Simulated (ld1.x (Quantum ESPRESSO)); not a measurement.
# Cutoff test, sulfur (S), RRKJ

sulfur (S), norm-conserving RRKJ (Kleinman–Bylander form), made with ld1.x (Quantum ESPRESSO) 7.5 (BLYP, scalar-relativistic). Core [Ne], reference 3s2 3p4. Waves: 3p (bound): rc 1.60 bohr; 3d channel at 0.05 Ry: rc 1.80 bohr; 3s (bound): rc 1.10 bohr. Local part: the s channel. Core correction: Bessel-smoothed model core, default radius (core density twice the valence density). rho0 = 0.001.

The pseudo-atom Hamiltonian at the reference potential is diagonalised in spherical Bessel functions j_l(qr) that vanish at 20 bohr, with q² up to the cutoff. All-electron valence levels (Ry): 3p -0.5046, 3s -1.2578.

**Question.** How do the lowest levels (Ry) of each channel move with the cutoff, and are there ghosts?

**Answer.**

| cutoff (Ry) | p #1 | d #1 | d #2 | s #1 | s #2 | f #1 | f #2 | Σ f·Δε (mRy) |
| --- | --- | --- | --- | --- | --- | --- | --- | --- |
| 8 | -0.4762 | 0.0652 | 0.1545 | -1.1238 | -0.0274 | 0.1148 | 0.2432 | 381.6 |
| 12 | -0.4905 | 0.0651 | 0.1534 | -1.1834 | -0.0302 | 0.1148 | 0.2432 | 205.1 |
| 18 | -0.4916 | 0.0649 | 0.1523 | -1.2139 | -0.0317 | 0.1148 | 0.2432 | 139.7 |
| 30 | -0.5002 | 0.0648 | 0.1515 | -1.2180 | -0.0319 | 0.1148 | 0.2432 | 97.2 |
| 40 | -0.5035 | 0.0648 | 0.1514 | -1.2353 | -0.0328 | 0.1148 | 0.2432 | 49.5 |
| 50 | -0.5045 | 0.0648 | 0.1514 | -1.2489 | -0.0335 | 0.1148 | 0.2432 | 18.4 |
| 60 | -0.5046 | 0.0648 | 0.1514 | -1.2535 | -0.0338 | 0.1148 | 0.2432 | 8.7 |
| 80 | -0.5046 | 0.0648 | 0.1514 | -1.2543 | -0.0338 | 0.1148 | 0.2432 | 7.0 |
| 110 | -0.5046 | 0.0648 | 0.1514 | -1.2565 | -0.0340 | 0.1148 | 0.2432 | 2.5 |
| 140 | -0.5046 | 0.0648 | 0.1514 | -1.2574 | -0.0340 | 0.1148 | 0.2432 | 0.8 |
| 180 | -0.5046 | 0.0648 | 0.1514 | -1.2575 | -0.0340 | 0.1148 | 0.2432 | 0.5 |
| 400 | -0.5046 | 0.0648 | 0.1514 | -1.2578 | -0.0340 | 0.1148 | 0.2432 | 0.0 |

Result: no extra level below or beside the all-electron valence levels (p, d, s, f tested); 10 mRy is reached at 60 Ry and 1 mRy at 140 Ry.

Cost: the run behind this needed 2.4 s (wall time) on one thread (processor not recorded).
